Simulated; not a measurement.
Reactions of `[CH3][Zn][Te][GeH2][F]`.

Calculated with an electronic-structure code (gas phase, PBE0-D4/def2-TZVP geometries, no zero-point term in ΔE). CCSD(T)/CBS adds triple-zeta CCSD(T) − MP2 to the extrapolated MP2 energy (def2 sets, frozen cores). This one scheme is used for every species. Functionals use def2-TZVPP. B3LYP here is the variant with VWN-RPA as its local correlation; programs differ in this. def2 core potentials past Kr. For Ga, Ge, Te outer-core shells are correlated without core-valence functions, which leaves a few kJ/mol of doubt a bond. Scalar relativity is left out up to krypton. Each species was taken in one conformer, which may not be the lowest.

```csv
reaction,r2SCAN-D4 (kJ/mol),ωB97M-V (kJ/mol),B3LYP-D4 (kJ/mol),CCSD(T)/CBS(def2) (kJ/mol)
`[CH3][Zn][Te][GeH2][F]` + `BOC` → `B[O][GeH2][F]` + `[CH3][Zn][Te]C`,15,14,12,6
`[CH3][Zn][Te][GeH2][F]` + `[CH3][GaH2]` → `[F][GeH2][GaH2]` + `[CH3][Zn][Te]C`,98,99,87,97
`[CH3][Zn][Te][GeH2][F]` + H–F → `[F][GeH2][F]` + `[CH3][Zn][TeH]`,16,17,14,26
`[CH3][Zn][Te][GeH2][F]` + `C=CNC` → `C=C[NH][GeH2][F]` + `[CH3][Zn][Te]C`,48,46,42,36
`[CH3][Zn][Te][GeH2][F]` + `[NH2][GeH3]` → `[F][GeH2][NH][GeH3]` + `[CH3][Zn][TeH]`,60,56,54,53
`[CH3][Zn][Te][GeH2][F]` + CH₄ → `[CH3][Zn][Te]C` + `[F][GeH3]`,151,148,143,144
`[CH3][Zn][Te][GeH2][F]` + `CC[SiH3]` → `[CH3][Zn][Te]C` + `[F][GeH2][CH2][SiH3]`,89,88,84,80
`[CH3][Zn][Te][GeH2][F]` + `N=C[SiH3]` → `[F][GeH2]/[N]=C/[SiH3]` + `[CH3][Zn][TeH]`,74,75,69,74
```

Largest T1 diagnostic: 0.014, for `BOC`.

Wall-clock times of runs on species here (2 to 11 atoms): PBE0-D4/def2-TZVPP single point (19 runs), 0.15 to 4.9 s each on 2 to 4 threads, plus one NVIDIA H100 GPU for one of the runs; PBE0-D4/def2-TZVP vibrational analysis (16 runs), 1.2 s to 2.2 min each on 2 to 4 threads, plus one NVIDIA H100 GPU for 2 of the runs. They ran on various AMD EPYC, Arm Neoverse and Intel Xeon processors (where recorded). Some hosts and some GPUs were shared, and the program was a development build.
